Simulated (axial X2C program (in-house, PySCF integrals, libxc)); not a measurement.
## Rf: configurations by level of theory

Calculated with an in-house all-electron X2C program for linear molecules (integrals from PySCF), basis dyall-cv3z (cores contracted in-house), spin-free (one-electron X2C) and two-component (2c, atomic mean-field Coulomb and Gaunt terms). Energies in eV from the lowest row of each column (rows without correlated energies are left out; n/a marks j-coupled starts, which PBE0 does not hold); electrons by l are Mulliken totals of the Hartree–Fock solution, and PBE0 can relax to another configuration under the same block occupation. Coupled cluster uses truncated natural virtuals with an MP2 remainder. Frozen shells in the correlated columns: 5 s, 4 p, 3 d, 2 f.

The low spin-free determinants:

```json
{"electrons by l": "s14 p30 d32 f28", "M_S, M_L": "1, 3", "HF": "0.01", "MP2": "0.00", "CCSD(T)": "0.00", "PBE0": "0.13"}
{"electrons by l": "s14 p30 d32 f28", "M_S, M_L": "1, 2", "HF": "0.00", "MP2": "0.02", "CCSD(T)": "0.00", "PBE0": "0.02"}
{"electrons by l": "s14 p30 d32 f28", "M_S, M_L": "1, 0", "HF": "0.11", "MP2": "0.14", "CCSD(T)": "0.09", "PBE0": "0.00"}
{"electrons by l": "s14 p30 d32 f28", "M_S, M_L": "1, 1", "HF": "0.39", "MP2": "0.26", "CCSD(T)": "0.18", "PBE0": "0.22"}
{"electrons by l": "s14 p30 d32 f28", "M_S, M_L": "0, 2", "HF": "0.46", "MP2": "0.34", "CCSD(T)": "0.23", "PBE0": "0.32"}
{"electrons by l": "s14 p30 d32 f28", "M_S, M_L": "1, 1", "HF": "0.47", "MP2": "0.34", "CCSD(T)": "0.27", "PBE0": "0.30"}
{"electrons by l": "s14 p30 d32 f28", "M_S, M_L": "0, 1", "HF": "0.55", "MP2": "0.44", "CCSD(T)": "0.30", "PBE0": "0.42"}
{"electrons by l": "s14 p30 d32 f28", "M_S, M_L": "0, 3", "HF": "0.55", "MP2": "0.48", "CCSD(T)": "0.34", "PBE0": "0.42"}
```

And the two-component ones:

```json
{"electrons by l": "s14 p30 d32 f28", "2M_J": "4", "HF": "0.88", "MP2": "0.00", "CCSD(T)": "0.00", "PBE0": "0.00"}
{"electrons by l": "s14 p30 d32 f28", "2M_J": "2", "HF": "0.93", "MP2": "0.06", "CCSD(T)": "0.03", "PBE0": "0.00"}
{"electrons by l": "s13.7 p31 d31.3 f28", "2M_J": "4", "HF": "0.00", "MP2": "0.24", "CCSD(T)": "0.18", "PBE0": "0.57"}
{"electrons by l": "s14 p30 d32 f28", "2M_J": "0", "HF": "1.76", "MP2": "0.45", "CCSD(T)": "0.26", "PBE0": "0.48"}
```

Tabulated ground level (NIST Atomic Spectra Database, from theory): J = 2; in such heavy atoms levels mix terms and configurations.

Single determinants need not be terms or J levels, so several rows can belong to one term; PBE0 has no current term and treats spin collinearly, and Hartree–Fock breaks spherical symmetry, which spreads rows that should be degenerate. The search is wide but not exhaustive and can miss a configuration; gaps between s and d configurations can be off by some tenths of an eV with this basis and core.

The run took 14 min on 1 thread of Intel(R) Xeon(R) Platinum 8259CL CPU @ 2.50GHz (Skylake/Cascade Lake), on a shared host.
